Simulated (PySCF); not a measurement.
**Property card for `C(C#CCn1cccc1)#C`**

Compound: C9H7N.
SMILES with atom numbers: `[CH:1]#[C:2][C:3]#[C:4][CH2:5][n:6]1[cH:7][cH:8][cH:9][cH:10]1` (hydrogens: H11 on C1; H12, H13 on C5; H14 on C7; H15 on C8; H16 on C9; H17 on C10)

Among its groups: alkyne and pyrrole-type ring nitrogen.

From PBE0-D3(BJ)/def2-SVP geometry optimisation, gas phase (PySCF):

- Point group: Cs
- Rotational constants A, B, C: 3.583, 0.576, 0.558 GHz

From CAM-B3LYP/def2-SVPD ground state and vertical TDDFT (core frozen in the response) (PySCF):

* Dipole moment: 1.60 D
* HOMO energy: -7.52 eV
* LUMO energy: 0.11 eV
* HOMO–LUMO gap: 7.63 eV
* Lowest singlet excitation: 4.60 eV (269 nm, f = 0.000)
* Strongest line among the 6 lowest singlet transitions: S6 at 6.12 eV (203 nm, f = 0.115)
* Static isotropic polarisability: 115.7 au
* Electronic spatial extent ⟨r²⟩ about the centre of nuclear charge: 1999 bohr²

Monoisotopic mass (most abundant isotopes): 129.0578 u.

The rotational constants make it an asymmetric top with κ = (2B − A − C)/(A − C) = -0.99, nearer the prolate limit (−1). The largest Löwdin shares of the HOMO are 0.27 on C7, 0.27 on C10, 0.14 on C9 and 0.14 on C8. The principal polarisabilities are 90.3, 90.9 and 165.9 au; their mean is the isotropic value. With B = h/(8π²I), that is 505.379 GHz u Å² over I, the principal moments of inertia are 141.0, 877.5 and 905.6 u Å² (most abundant isotopes). The dipole equals about 5.3 × 10⁻³⁰ C·m (1 D = 3.33564 × 10⁻³⁰ C·m). A dipole of 1.60 D is allowed in Cs, and pure rotational transitions are dipole-allowed. In wavenumbers S1 is 37100 cm⁻¹ (1 eV = 8065.54 cm⁻¹).

Shape of the structure used: `[CH:1]#[C:2][C:3]#[C:4][CH2:5][n:6]1[cH:7][cH:8][cH:9][cH:10]1`: C4–C5–N6–C7 86°.

One conformer stands for the species.

Wall times with 17 atoms in the input: TDDFT CAM-B3LYP/def2-SVPD, 55 s; PBE0-D3(BJ)/def2-SVP geometry optimisation, 63 s. They ran on one thread (processor not recorded). Each time covers all that its run computed.
